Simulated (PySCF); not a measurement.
One ligand Y is varied and pulled off as a radical: Hf(OCH3)3–Y. Gas-phase values, no solvent. One relaxed conformer stands for each flexible species; it need not be the lowest. Multiplicities are imposed; where one is given, others were not computed. Strings in code marks are SMILES.

The LUMO from two functionals at the same geometries (r2SCAN-D4/def2-SVP), both in PySCF: PBE-D3(BJ)/def2-TZVP and TPSSh-D3(BJ)/def2-TZVP. 

| species | PBE-D3(BJ)/def2-TZVP (eV) |
|---|---|
| Y = Cl | -0.70 |
| Y = F ([Hf(OCH3)3(F)]) | -0.71 |
| Y = OH ([Hf(OCH3)3(OH)]) | -0.54 |

Q: What does TPSSh-D3(BJ)/def2-TZVP give for each?

A: 
- Y = Cl: -0.19
- Y = F ([Hf(OCH3)3(F)]): -0.20
- Y = OH ([Hf(OCH3)3(OH)]): -0.04
Over these rows, drawn at random from the members with no instability flagged (it was tested for open shells, ions and some series alone), PBE minus TPSSh-D3(BJ): mean -0.50 eV, from -0.51 eV to -0.50 eV.
